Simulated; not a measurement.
## Nudged elastic band run: C3H7BFN

Input:

```yaml
crystal:
  periodic: [false, false, false]
  atoms:
    - { symbol: B, position_ang: [-1.250067, -0.838579, -0.073595] }
    - { symbol: C, position_ang: [0.110914, -0.198085, -0.558266] }
    - { symbol: C, position_ang: [1.453496, -0.85116, -0.065169] }
    - { symbol: F, position_ang: [0.205175, 0.15019, -1.922337] }
    - { symbol: C, position_ang: [-0.22304, 1.078643, 0.333713] }
    - { symbol: "N", position_ang: [-1.185439, 1.892491, -0.06492] }
    - { symbol: H, position_ang: [-2.206192, -0.757748, -0.746114] }
    - { symbol: H, position_ang: [-1.309642, -1.314076, 0.996553] }
    - { symbol: H, position_ang: [1.39609, -1.075219, 1.010138] }
    - { symbol: H, position_ang: [2.302956, -0.174006, -0.247376] }
    - { symbol: H, position_ang: [1.631593, -1.789977, -0.611176] }
    - { symbol: H, position_ang: [0.350612, 1.173753, 1.281155] }
    - { symbol: H, position_ang: [-1.255956, 2.669173, 0.682292] }
basis:
  gaussian: { orbitals: STO-3G }
hamiltonian:
  xc: b3lyp
  dispersion: d4
neb:
  order_check: false
  images: 9
  f_tol: 0.05
  max_iterations: 50
  initial_path: idpp
  spring: 0.1
  final_atoms:
    - { symbol: B, position_ang: [-1.26227665, -0.80858514, 0.10104811] }
    - { symbol: C, position_ang: [0.07358107, -0.26010392, -0.5406304] }
    - { symbol: C, position_ang: [1.43644446, -0.88435054, -0.06835129] }
    - { symbol: F, position_ang: [0.07987085, -0.06522049, -1.93776148] }
    - { symbol: C, position_ang: [-0.18441347, 1.11110036, 0.22703235] }
    - { symbol: "N", position_ang: [-1.16877449, 1.88896888, -0.19012602] }
    - { symbol: H, position_ang: [-2.25912872, -0.7796929, -0.51379703] }
    - { symbol: H, position_ang: [-1.25852847, -1.16104639, 1.21937982] }
    - { symbol: H, position_ang: [1.56188223, -1.88290012, -0.51369295] }
    - { symbol: H, position_ang: [1.45124295, -0.98373864, 1.02692254] }
    - { symbol: H, position_ang: [2.28136844, -0.25212703, -0.38412913] }
    - { symbol: H, position_ang: [0.45395445, 1.30090249, 1.11702842] }
    - { symbol: H, position_ang: [-1.18472264, 2.74219343, 0.47197506] }
```

Launched with:

```bash
$ dft run input.yaml --threads 1 --pin off --max-ram 2048MiB --backend cpu --events-out ev --progress --plain --runs-dir out
```

Output, in part (warnings, iteration lines, the closing report on the highest movable image, with atoms numbered from 0):

```
NEB end point (image 0): max|allowed force component| = 1.230e-2 eV/Å (the criterion of neb.relax_end_points is 1.000e-2)
NEB end point (image 10): max|allowed force component| = 5.129e-3 eV/Å (the criterion of neb.relax_end_points is 1.000e-2)
NEB iter   1: max|band force component| = 8.660e-1 eV/Å  barrier→ = 0.1682 eV  barrier← = 0.1683 eV  Δτ_max = 0.1288 Å  (273 SCF iters)
NEB iter   2: max|band force component| = 2.992e-1 eV/Å  barrier→ = 0.1069 eV  barrier← = 0.1069 eV  CI = image 5  Δτ_max = 0.1509 Å  (243 SCF iters)
NEB iter   3: max|band force component| = 5.221e-1 eV/Å  barrier→ = 0.1608 eV  barrier← = 0.1609 eV  CI = image 5  Δτ_max = 0.0763 Å  (241 SCF iters)
NEB iter   4: max|band force component| = 1.808e-1 eV/Å  barrier→ = 0.0958 eV  barrier← = 0.0959 eV  CI = image 5  Δτ_max = 0.0326 Å  (235 SCF iters)
NEB iter   5: max|band force component| = 6.718e-2 eV/Å  barrier→ = 0.0899 eV  barrier← = 0.0899 eV  CI = image 5  Δτ_max = 0.0060 Å  (199 SCF iters)
NEB iter   6: max|band force component| = 3.585e-2 eV/Å  barrier→ = 0.0897 eV  barrier← = 0.0898 eV  CI = image 5  Δτ_max = 0.0000 Å  (426 SCF iters)
Total energy: -8000.34239033 eV, -294.0071600177 hartree
Atom 0 at    -1.308570    -0.666397     0.292094 Å, force     0.005550     0.005565    -0.006263 eV/Å
Atom 1 at     0.027248    -0.339158    -0.487303 Å, force    -0.014761    -0.012185    -0.025840 eV/Å
Atom 2 at     1.375287    -1.008914    -0.003469 Å, force     0.001053    -0.006806     0.003300 eV/Å
Atom 3 at    -0.048028    -0.354388    -1.897222 Å, force     0.004972     0.000043     0.012681 eV/Å
Atom 4 at    -0.100710     1.147111     0.066830 Å, force    -0.005594     0.035898     0.004236 eV/Å
Atom 5 at    -1.051611     1.923431    -0.426496 Å, force     0.008349    -0.021911     0.010538 eV/Å
Atom 6 at    -2.332563    -0.650968    -0.276743 Å, force    -0.002408    -0.001013     0.004369 eV/Å
Atom 7 at    -1.267535    -0.843734     1.450475 Å, force     0.000333    -0.000047     0.000069 eV/Å
Atom 8 at     1.183612    -1.859360     0.666474 Å, force    -0.001003     0.000750    -0.000702 eV/Å
Atom 9 at     2.020260    -0.288790     0.521780 Å, force     0.001787    -0.000176     0.001726 eV/Å
Atom 10 at     1.915948    -1.377451    -0.889337 Å, force     0.002025     0.002387     0.001767 eV/Å
Atom 11 at     0.587213     1.421335     0.896051 Å, force     0.005973    -0.008897    -0.001066 eV/Å
Atom 12 at    -0.980050     2.862683     0.101766 Å, force    -0.006276     0.006394    -0.004816 eV/Å
Dipole moment:     0.360085     0.167276     0.401791 e Å
```

The forces met the threshold. Another band between the same ends (9 images) ends at a top of the same energy, where a vibrational analysis finds 1 clearly imaginary mode. Limits of this set-up: minimal basis.

Final band (atoms are numbered from 1 in the order of the input):

| image | path coordinate (Å) | energy (eV) | dihedral F4–C2–C3–H10 (°) |
| --- | --- | --- | --- |
| 0 | 0.00 | 0.000 | 56 |
| 1 | 0.35 | 0.009 | 68 |
| 2 | 0.70 | 0.033 | 80 |
| 3 | 1.06 | 0.061 | 92 |
| 4 | 1.42 | 0.083 | 104 |
| 5 | 1.76 | 0.090 | 116 |
| 6 | 2.12 | 0.080 | 129 |
| 7 | 2.47 | 0.057 | 142 |
| 8 | 2.82 | 0.030 | 154 |
| 9 | 3.16 | 0.008 | 165 |
| 10 | 3.50 | 0.000 | 177 |

Run time: 2.8 min on 1 thread of Arm Neoverse V2, on a shared host, peak memory 0.1 GiB.
